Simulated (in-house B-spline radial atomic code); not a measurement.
# Binding energies in the bohrium ion Bh³⁺

NIST's tabulated ground configuration is [Rn] 5f14 6d4; each binding energy is the energy of the ion with one electron taken from that subshell, relaxed, less that of the parent. Computed with a B-spline radial code for spherical atoms: Dirac-Hartree-Fock, average of configuration, Fermi nucleus of rms radius 5.97332 fm. Energies include first-order Breit, QED and recoil terms.

```csv
subshell,X-ray name,binding energy (eV),-ε (eV),relaxation (eV)
2s,L1,33814.8,34083.1,73.8
2p1/2,L2,32769.7,33052.1,81.2
2p3/2,L3,24487,24655.3,70.9
3s,M1,9044.8,9130.8,43.3
3p1/2,M2,8560.8,8649.8,45.5
3p3/2,M3,6565.3,6625.6,39.8
4p1/2,N2,2344.3,2378.0,22.6
4p3/2,N3,1782.3,1806.5,19.6
4f5/2,N6,862.4,883.4,20.9
4f7/2,N7,835.7,855.8,20.5
5s,O1,668.4,681.5,10.1
5p1/2,O2,568,580.6,9.8
5p3/2,O3,416.2,425.1,8.0
6s,P1,138.3,141.6,2.6
6p1/2,P2,103,105.8,2.3
5f5/2,-,74.33,79.20,5.06
6p3/2,P3,73.8,75.34,1.43
5f7/2,-,70.34,74.89,4.83
6d,-,34.98,35.57,0.60
```

Relaxation = -ε minus the binding energy without Breit, QED and recoil terms.

Emission lines follow as differences of binding energies, with λ = 12398.42 eV·Å / E:

| line | holes | energy (eV) | wavelength (Å) |
| --- | --- | --- | --- |
| L1-M3 | 2s → 3p3/2 | 27249.5 | 0.455 |
| L3-M1 | 2p3/2 → 3s | 15442.2 | 0.80289 |

What does it cost to remove both a 6s and a 6p3/2 electron?

226.57 eV, which is 14.47 eV more than the two single binding energies together.

What does it cost to remove both a 5f5/2 and a 6p1/2 electron?

194.83 eV, which is 17.47 eV more than the two single binding energies together.

What does it cost to remove both a 5f7/2 and a 6d electron?

118.96 eV, which is 13.65 eV more than the two single binding energies together.

Time and hardware: 41 timed runs behind this needed 2.2 to 3.2 s of wall time each (median 2.8 s), on one thread (processor not recorded).
